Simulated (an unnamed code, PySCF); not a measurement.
Isomers of CHNS. All species are isolated molecules in the gas phase. Strings in code marks are SMILES.

Quantity: electronic energy of isomers of CHNS relative to `N=C=S`, in eV.

Level 1: frozen-core CCSD(T)/cc-pVQZ // B3LYP-D3(BJ)/def2-TZVP (unnamed code)
Level 2: CAM-B3LYP/cc-pVTZ // B3LYP-D3(BJ)/def2-TZVP (unnamed code)
Level 3: LDA/cc-pVTZ // B3LYP-D3(BJ)/def2-TZVP (unnamed code)
Level 4: PBE-D3(BJ)/def2-TZVP // B3LYP-D3(BJ)/def2-TZVP (PySCF)

| species | level 2 | level 3 | level 4 |
|---|---|---|---|
| `N#CS` | 0.47 | 0.83 | 0.66 |

**Question.** What does level 1 give for each?

**Answer.** 
- `N#CS`: 0.340
